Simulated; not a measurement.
Values are calculated unless marked as measured or tabulated.
All-electron atom: Cf62+ in [Kr]. Code: a radial shooting solver on a logarithmic mesh with Libxc functionals. Model: scalar-relativistic Kohn-Sham, LDA (Slater exchange, VWN5 correlation), spin-polarised, spherical densities, finite nucleus; Fermi nuclear charge, rms radius 5.84 fm (estimated from 0.836 A^(1/3) + 0.57 fm). Some entries of the table are withheld. Estimate them.

orbital  occ.  eigenvalue (eV)  <r^2> (bohr^2)
1s          2        -139127.2             (1)
2s          2              (2)        0.003224
2p          6        -24789.30        0.002983
3s          2        -10254.12         0.02016
3p          6        -8902.515             (3)
3d         10        -7880.739         0.01811
4s          2        -4907.003         0.07871
4p          6        -4406.861         0.08802
4d          0        -4000.244         0.08690
5s          0        -2862.794          0.2228

Answer. 
(1) 1s <r^2> (bohr^2): 0.0002182
(2) 2s eigenvalue (eV): -29674.26
(3) 3p <r^2> (bohr^2): 0.02192

Timing: the calculation behind this took 0.22 s on one thread (processor not recorded).
